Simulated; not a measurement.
All-electron atom: Po4+ in [Hg].

All-electron calculation, scalar-relativistic Kohn-Sham, BLYP, spin-polarised, spherical densities, finite nucleus; Fermi nuclear charge, rms radius 5.5628 fm. Program: a radial shooting solver on a logarithmic mesh with Libxc functionals.

Energy parts (hartree):
total: -22183.3739
kinetic: 25233.2773
electron-nucleus: -55379.0899
Hartree: 8365.0244
exchange-correlation: -402.5857

Orbitals (lengths in bohr, moments of r in powers of bohr; <r^-3> diverges for s and p1/2):
orbital,occ.,eigenvalue (hartree),<r^-3>,<1/r>,<r^4>
1s,2,-3427.254,-,105.2,3.136e-07
2s,2,-619.8604,-,24.73,0.00004478
2p,6,-529.2158,32580,21.54,0.00003775
3s,2,-151.5753,-,9.161,0.001599
3p,6,-125.7561,7627,8.241,0.001804
3d,10,-100.1591,911.5,7.719,0.001385
4s,2,-36.39010,-,3.958,0.03434
4p,6,-27.92795,1902,3.546,0.04634
4d,10,-18.36186,202.4,3.193,0.06127
4f,14,-7.86004,42.14,2.815,0.09129
5s,2,-7.80228,-,1.695,0.7645
5p,6,-5.38760,376.9,1.457,1.324
5d,10,-2.69101,28.16,1.131,3.750
6s,2,-1.97973,-,0.6822,22.54
6p,0,-1.45133,55.93,0.5580,47.74
6d,0,-0.89315,3.761,0.4065,166.7
5f,0,-0.75808,0.9057,0.4830,110.3

The highest occupied level is 6s at -53.871 eV. Summed over all electrons, <r^2> = 37.46 bohr^2, which gives a Langevin (diamagnetic) susceptibility term of -29.7 x 10^-6 cm^3/mol. The density falls to 0.001 e/bohr^3 at r = 3.29 bohr. For comparison, the ionisation energy in NIST's Atomic Spectra Database is 57 eV (theoretical). In exact Kohn-Sham theory the highest level is minus the ionisation energy, but local and semilocal functionals leave it too shallow, through self-interaction and a potential that decays too fast; potentials with the right tail come closer.

Beside tabulated values, note that scalar-relativistic runs lack spin-orbit coupling.

Cost: the calculation behind this needed 0.34 s on one thread (processor not recorded).
